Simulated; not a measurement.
`[NH2][AlH][Cl]` + `BC(C)(F)Cl` → `[NH2][Al]([Cl])[Cl]` + `BC(C)F` at 600 K and 1 bar (redistribution).

Program: an electronic-structure code. Geometries: PBE0-D4/def2-TZVP. ΔE: electronic, gas phase. CBS: MP2 limit from def2 TZ/QZ plus the TZ coupled-cluster correction, frozen cores. Each species was taken in one conformer, which may not be the lowest. Close contacts that the SMILES don't draw, and that count in the energies: Cl···B 2.08 Å in `BC(C)(F)Cl`.

```csv
species,CCSD(T)/CBS energy (Eh),H − E (kJ/mol),S (J/(mol·K))
`[NH2][AlH][Cl]`,-758.40905,131.1,353.8
`BC(C)(F)Cl`,-663.45757,237.9,404.1
`[NH2][Al]([Cl])[Cl]`,-1217.66844,123.5,389.4
`BC(C)F`,-204.26990,254.0,375.2
```

H − E and S are ideal-gas, rigid-rotor, harmonic terms from PBE0-D4/def2-TZVP, for one conformer and one mirror image of each species. 1 Eh = 2625.50 kJ/mol, R = 8.31446 J/(mol·K).

By hand: ΔE, ΔH, ΔS and ΔG.

ΔE = (-1217.66844) + (-204.26990) − (-758.40905) − (-663.45757) = -0.07172 Eh = -188.3 kJ/mol. Δ(H − E) = 123.5 + 254.0 − 131.1 − 237.9 = 8.5, so ΔH = -179.8 kJ/mol. ΔS = 389.4 + 375.2 − 353.8 − 404.1 = 6.7 J/(mol·K). ΔG = -179.8 − 600 × (6.7)/1000 = -183.8 kJ/mol.

By hand: the equilibrium constant, and the temperature at which ΔG would vanish if ΔH and ΔS stayed fixed.

log₁₀ K = −ΔG/(RT ln 10) = 16.0. ΔH and −TΔS have one sign here, so there is no such temperature.

The number of gas molecules stays the same, so ΔS is small and ΔH decides. A doubt of 5 kJ/mol in ΔE shifts log₁₀ K by 0.4 here. Other conformers and mirror images would add mixing entropy, several J/(mol·K) or more a flexible species. These are equilibria of isolated gas molecules and say nothing of rates. Largest T1 diagnostic: 0.012 (customary marks: 0.02 for closed shells, 0.045 for open ones).

ΔS is within the doubt of such terms, so its sign, and with it that verdict, could turn.

Wall times of runs on species here (6 to 10 atoms): PBE0-D4/def2-TZVP relaxation (4 runs), 23 to 74 s each; PBE0-D4/def2-TZVP vibrational analysis (4 runs), 23 s to 2.3 min each. They ran on 2 to 4 threads of Arm Neoverse V2 (where recorded). Some hosts were shared with other jobs. The program was a development build.
